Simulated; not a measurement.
The numbers below are computed, except where a source is named.
Species: F+. Configuration: [He] 2s2 2p4 (the NIST ground configuration). Code: a radial shooting solver on a logarithmic mesh with Libxc functionals. Model: non-relativistic Kohn-Sham, PBEsol, spin-unpolarised, spherical densities, point nucleus.

Normalised radial functions P(r) = r R(r), r in bohr:

| r | 1s |
|---|---|
| 0.006176 | 0.3015 |
| 0.006853 | 0.3325 |
| 0.007604 | 0.3665 |
| 0.008437 | 0.4036 |
| 0.009362 | 0.4441 |
| 0.01031 | 0.4848 |
| 0.01143 | 0.5325 |
| 0.01269 | 0.5842 |
| 0.01408 | 0.6402 |
| 0.01562 | 0.7005 |
| 0.01733 | 0.7655 |
| 0.01923 | 0.8350 |
| 0.02134 | 0.9091 |
| 0.02368 | 0.9878 |
| 0.02628 | 1.0709 |
| 0.02892 | 1.1512 |
| 0.03209 | 1.2416 |
| 0.03561 | 1.3351 |
| 0.03951 | 1.4307 |
| 0.04384 | 1.5274 |
| 0.04865 | 1.6238 |
| 0.05398 | 1.7184 |
| 0.0599 | 1.8092 |
| 0.06646 | 1.8941 |
| 0.07375 | 1.9707 |
| 0.08183 | 2.0364 |
| 0.09007 | 2.0849 |
| 0.09995 | 2.1217 |
| 0.1109 | 2.1394 |
| 0.1231 | 2.1355 |
| 0.1365 | 2.1080 |
| 0.1515 | 2.0554 |
| 0.1681 | 1.9770 |
| 0.1865 | 1.8734 |
| 0.207 | 1.7461 |
| 0.2297 | 1.5981 |
| 0.2528 | 1.4467 |
| 0.2805 | 1.2717 |
| 0.3113 | 1.0912 |
| 0.3454 | 0.9119 |
| 0.3832 | 0.7402 |
| 0.4252 | 0.5820 |
| 0.4718 | 0.4417 |
| 0.5236 | 0.3224 |
| 0.5809 | 0.2255 |
| 0.6446 | 0.1504 |
| 0.7153 | 0.0952 |
| 0.7873 | 0.0593 |
| 0.8736 | 0.0334 |
| 0.9694 | 0.0176 |
| 1.076 | 0.0086 |
| 1.193 | 0.0038 |
| 1.324 | 0.0016 |
| 1.469 | 0.0006 |
| 1.63 | 0.0002 |
| 1.809 | 0.0001 |
| 2.007 | 0.0000 |
| 2.21 | 0.0000 |
| 2.452 | 0.0000 |
| 2.721 | 0.0000 |
| 3.019 | 0.0000 |
| 3.35 | 0.0000 |
| 3.717 | 0.0000 |

1s: eigenvalue -681.16 eV, 0 radial nodes, <r> = 0.177 bohr, 90 % of the charge inside 0.317 bohr.

Timing: the run behind this took 0.06 s (wall time) on one thread (processor not recorded).
